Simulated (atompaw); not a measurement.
## LDA (PW92) PAW (atompaw) dataset for silver (Ag), scalar-relativistic all-electron reference.

atompaw 4.2.0.5 was run on this input:

```
Ag 47
LDA-PW scalarrelativistic loggrid 1500 logderivrange -3 5 201
5 5 4 0 0 0
5 0 0
5 1 1
0 0 0
c
c
c
c
v
c
c
c
v
c
v
3
3.00 2.20 2.75 2.50
y
-0.05
n
y
0.45
n
y
-0.05
n
y
0.1
y
2.05
n
custom polynom2 7 10 vanderbiltortho besselshape
bessel
3.00
2.40
3.00
3.00
1.25
3.00
3.00
3.00
PWSCFOUT
UPFDX 0.0125d0 UPFXMIN -7.d0 UPFZMESH 47.d0
END
```

Command:

```bash
atompaw < Ag.input > Ag.log
```

Resulting log (summary file):

```
Completed calculations for Ag (AE)

 Exchange-correlation type: LDA, Perdew-Wang correlation

 Radial integration grid is logarithmic
 r0 =   1.8425370E-04 h =   8.6599239E-03   n =      1500 rmax =   8.0000000E+01

 Scalar relativistic calculation

 AEatom converged in  42 iterations
   nz     =  47.00
   delta  =       3.745491488684E-16

 All Electron Orbital energies:
  n  l      occupancy      energy
  1  0      2.0000000E+00 -1.8595837E+03
  2  0      2.0000000E+00 -2.7398192E+02
  3  0      2.0000000E+00 -5.0308185E+01
  4  0      2.0000000E+00 -7.1328238E+00
  5  0      0.0000000E+00 -4.4487852E-01
  2  1      6.0000000E+00 -2.4593092E+02
  3  1      6.0000000E+00 -4.1094511E+01
  4  1      6.0000000E+00 -4.4577413E+00
  5  1      1.0000000E+00 -1.3623368E-01
  3  2      1.0000000E+01 -2.6517930E+01
  4  2      1.0000000E+01 -7.0529542E-01

 Total energy
   Total                    :   -10621.97350305681903

 ---
 Completed calculations for Ag (SC)

 Exchange-correlation type: LDA, Perdew-Wang correlation

 Radial integration grid is logarithmic
 r0 =   1.8425370E-04 h =   8.6599239E-03   n =      1500 rmax =   8.0000000E+01

 Scalar relativistic calculation

 SCatom converged in   4 iterations
   nz     =  47.00
   delta  =       9.941389399267E-17

 Valence Electron Orbital energies:
  n  l      occupancy      energy
   5  0      0.0000000E+00 -4.4487852E-01
   5  1      1.0000000E+00 -1.3623368E-01
   4  2      1.0000000E+01 -7.0529542E-01

 Total energy
   Total                    :   -10621.97350304638894
   Valence                  :     -344.95496318968304

 PAW parameters:
       lmax =            3
         rc =    3.0037348071177075
        irc =         1121
   rc_shape =    2.2182917030431826
    rc_vloc =    2.7545433134001214
    rc_core =    2.5042413000790416
   Vloc: truncated form - Vps(r)=A.sin(qr)/r for r<rc
   Projector type: improved polynomial pseudization + Vanderbilt ortho.
   Bessel compensation charge shape zeroed at   2.2183E+00

 Number of basis functions     8
 No.   n  nodes  l      Energy         Cp coeff         Occ
  1    5    4    0   -0.4448785E+00 -0.1363381E+03  0.0000000E+00
  2  999    5    0   -0.5000000E-01 -0.1214069E+02  0.0000000E+00
  3    5    3    1   -0.1362337E+00  0.3231406E+03  0.1000000E+01
  4  999    4    1    0.4500000E+00  0.3024732E+02  0.0000000E+00
  5    4    1    2   -0.7052954E+00 -0.2878176E+00  0.1000000E+02
  6  999    2    2   -0.5000000E-01  0.3450898E+01  0.0000000E+00
  7  999    0    3    0.1000000E+00 -0.7757168E+02  0.0000000E+00
  8  999    1    3    0.2050000E+01 -0.4291645E+01  0.0000000E+00

 Eigenvalues of overlap operator (in the basis of projectors):
    1        2.35434152E-01
    2        4.47318597E-01
    3        6.14542939E-01
    4        7.25442780E-01
    5        2.12715732E+02
    6        4.15288406E+02
    7        8.35348896E+02
    8        2.07608781E+03

 Orbital leakage outside PAW augmentation regions
   orb  is_core?  %out_of_sphere
   1 0    T           0.00
   2 0    T           0.00
   3 0    T           0.00
   4 0    T           0.00
   5 0    F          43.53
   2 1    T           0.00
   3 1    T           0.00
   4 1    T           0.03
   5 1    F          78.30
   3 2    T           0.00
   4 2    F           2.98

 Summary of PAW energies
   Total valence energy     :   -344.95496710064987
   Smooth energy            :     64.17988840411061
   One center               :   -409.13485550476048
   Smooth kinetic           :     43.32835526022522
   Vloc energy              :     18.58271844113744
   Smooth exch-corr         :     -8.51379369775098
   One-center xc            :   -279.60191622032801
```

The run took about 7.5 s on one core of a shared server CPU.
